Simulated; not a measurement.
Ionisation ladder of palladium, from Pd22+ to Pd43+. Each ion is in the ground configuration listed by NIST, and IE = E(next ion) - E(this ion). All-electron calculation, Dirac Kohn-Sham, PBE, spin-unpolarised, spherical densities, point nucleus; open shells are shared between the two j in proportion to 2j + 1. Program: a radial shooting solver on a logarithmic mesh with Libxc functionals.

species,configuration,E (hartree),"IE, Delta-SCF (eV)",-e(HOMO) (eV),HOMO,<r> HOMO (bohr),"IE, NIST (eV)",kind,error (eV)
Pd22+,[Ar] 3d6,-4785.07727,1073.8,1037.1,3d5/2,0.327,1065,theory,+8.8
Pd23+,[Ar] 3d5,-4745.61458,1142.9,1105.3,3d5/2,0.322,1145,theory,-2.1
Pd24+,[Ar] 3d4,-4703.61409,1213.5,1175.0,3d5/2,0.317,1218,theory,-4.5
Pd25+,[Ar] 3d3,-4659.02036,1285.5,1246.2,3d5/2,0.313,1290,theory,-4.5
Pd26+,[Ar] 3d2,-4611.77909,1359.0,1318.9,3d5/2,0.308,1366,theory,-7.0
Pd27+,[Ar] 3d1,-4561.83720,1433.9,1393.0,3d5/2,0.304,1438,theory,-4.1
Pd28+,[Ar],-4509.14305,1660.2,1613.8,3p3/2,0.337,1644,semi-emp.,+16.2
Pd29+,[Ne] 3s2 3p5,-4448.13158,1728.9,1681.9,3p3/2,0.334,1706,semi-emp.,+22.7
Pd30+,[Ne] 3s2 3p4,-4384.59597,1798.2,1750.7,3p3/2,0.332,1781,semi-emp.,+16.9
Pd31+,[Ne] 3s2 3p3,-4318.51336,1868.0,1820.0,3p3/2,0.329,1869,semi-emp.,-1.0
Pd32+,[Ne] 3s2 3p2,-4249.86407,1938.3,1889.8,3p3/2,0.326,1962,semi-emp.,-23.7
Pd33+,[Ne] 3s2 3p1,-4178.63292,2008.8,1960.0,3p3/2,0.323,2016,semi-emp.,-7.2
Pd34+,[Ne] 3s2,-4104.81112,2184.6,2150.9,3s1/2,0.329,2181,semi-emp.,+3.6
Pd35+,[Ne] 3s1,-4024.53001,2252.1,2218.2,3s1/2,0.327,2248.9,semi-emp.,+3.3
Pd36+,[Ne],-3941.76504,5343.3,5189.6,2p3/2,0.119,5284,semi-emp.,+59.3
Pd37+,[He] 2s2 2p5,-3745.40161,5541.3,5385.2,2p3/2,0.118,5475,semi-emp.,+66.3
Pd38+,[He] 2s2 2p4,-3541.76081,5741.5,5583.0,2p3/2,0.117,5683,semi-emp.,+58.5
Pd39+,[He] 2s2 2p3,-3330.76460,5943.5,5782.9,2p3/2,0.116,5880,semi-emp.,+63.5
Pd40+,[He] 2s2 2p2,-3112.34539,6146.9,5984.3,2p3/2,0.115,6242,semi-emp.,-95.1
Pd41+,[He] 2s2 2p1,-2886.45080,6351.1,6186.9,2p3/2,0.114,6469,semi-emp.,-117.9
Pd42+,[He] 2s2,-2653.05091,6776.7,6691.3,2s1/2,0.129,6759,semi-emp.,+17.7
Pd43+,[He] 2s1,-2404.01177,6942.8,6861.2,2s1/2,0.129,6943.1,theory,-0.3

Reference values: NIST Atomic Spectra Database (exp. = measured, semi-emp. = semi-empirical, theory = theoretical value adopted there). Errors are taken from the NIST values before rounding. The ionisation energy per charge of the ion left behind rises most, in proportion, at Pd36+ ([Ne]), from 62.560 to 144.41 eV. Against the entries that are not theoretical the mean signed error is +0.2 % and the largest -1.8 %. Spin polarisation and multiplet splitting are left out, so open shells lie too high by an amount that depends on their filling. Sharing an open shell by 2j + 1 raises it above the true ground level by a part of the spin-orbit splitting, which enters the differences from NIST. Nuclear size, the Breit interaction and QED, all absent here, shift the 1s and 2s values of heavy ions.

Beside tabulated values, note that spin-unpolarised runs miss the spin-polarisation part of the exchange energy of open shells.

Time and hardware: 23 timed runs behind this took 0.01 to 0.08 s of wall time each (median 0.05 s), on one thread (processor not recorded).
